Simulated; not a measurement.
Isolated molecules relaxed with PBE0-D4/def2-TZVP; ΔE leaves out vibrations. CCSD(T)/CBS adds triple-zeta CCSD(T) − MP2 to the extrapolated MP2 energy (def2 sets, frozen cores). Functionals use def2-TZVPP. B3LYP here is the variant with VWN-RPA as its local correlation; programs differ in this. HSE06 is defined as in plane-wave codes. Elements past krypton have def2 core potentials. For Te outer-core shells are correlated without core-valence functions, which leaves a few kJ/mol of doubt a bond. One conformer a species, not always the lowest.

Reaction (substitution at a C–Te bond): `C[Te]B(O)O` + `C[SiH2]N[SiH3]` → `C[SiH2]N(C)[SiH3]` + `OB(O)[TeH]`

```csv
level,ΔE (kcal/mol),difference from CCSD(T)/CBS
B97M-V,12.0,-1.8
PBE0-D4,11.8,-2.0
B3LYP-D4,12.0,-1.8
BHLYP-D4,12.2,-1.6
B2PLYP,13.3,-0.5
r2SCAN,12.6,-1.2
B3LYP,13.1,-0.7
HSE06,12.5,-1.3
CAM-B3LYP,12.2,-1.6
CCSD/def2-SVP,8.2,-5.6
CCSD(T)/CBS,13.8,0
```

Largest T1 diagnostic among the species: 0.012.

Leaving LDA and LC-ωPBE aside and taking each functional with its dispersion term where it has one, the values, not all of them listed here, spread over 2.3 kcal/mol, from revPBE-D4 to B2PLYP. LDA lies −2.8 kcal/mol from PBE without D4. At CCSD(T), def2-SVP lies −5.7 kcal/mol from the extrapolated value and def2-TZVPP −1.2 kcal/mol. The D4 term adds −1.1 kcal/mol with B3LYP and −0.6 kcal/mol with PBE0; it sums over pairs of atoms, weighted by their polarisabilities, and B3LYP, whose exchange is more repulsive, gets the larger term.

CCSD(T)/CBS has its own doubt, a few kJ/mol and more with outer-core shells, so smaller differences from it don't rank the levels.

Wall-clock times of runs on species here (7 to 16 atoms): revPBE-D4/def2-TZVPP single point (4 runs), 1.4 to 3.1 s each on 2 to 4 threads, plus one NVIDIA H100 GPU for one of the runs; PBE0-D4/def2-TZVP vibrational analysis (4 runs), 88 s to 2.7 min each on 2 to 4 threads, plus one NVIDIA H100 GPU for one of the runs. They ran on AMD EPYC 7R13 or Intel Xeon Platinum 8488C (where recorded). Some hosts and some GPUs were shared, so the times are rough. The program was a development build.
